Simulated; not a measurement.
`C[SiH2][SiH](Cl)Cl`. Charge 0, multiplicity 1.

Cartesian coordinates in Å:
```
C -1.362 0.563 0.856
Si -0.599 -0.690 -0.305
Si 1.648 -0.146 -0.646
Cl 1.754 1.749 -1.444
Cl 2.610 -0.144 1.174
H -1.295 1.567 0.432
H -2.414 0.334 1.034
H -0.841 0.562 1.815
H -1.274 -0.695 -1.632
H -0.654 -2.067 0.258
H 2.425 -1.033 -1.542
```

(1) List the harmonic frequencies (cm⁻¹, unscaled) at PBE0-D4/def2-TZVP. (An estimate is asked.)

(2) Is this a minimum?

(3) Give the ideal-gas thermochemistry at 298.15 K and 1 bar (rigid rotor, harmonic oscillator; point group Cs, symmetry number 1).

## Answers

(1) The calculation gave: 39, 86, 100, 164, 171, 249, 396, 442, 535, 560, 610, 668, 721, 758, 780, 883, 887, 932, 1277, 1449, 1451, 2208, 2216, 2237, 3056, 3144, 3146.

(2) Yes, all 27 modes are real.

(3) Zero-point energy 174.4 kJ/mol; H(298) − E = 199.6 kJ/mol; entropy 393.9 J/(mol·K), of which translation 170.9, rotation 122.1, vibration 100.8; G(298) − E = 82.1 kJ/mol. Modes under 100 cm⁻¹ are hindered rotations or soft bends, so the harmonic entropy is rough.

Wall-clock times of runs on this molecule (11 atoms): PBE0-D4/def2-TZVP relaxation, 21 s; PBE0-D4/def2-TZVP vibrational analysis, 1.8 min. They ran on 4 threads (processor not recorded). The program was a development build.
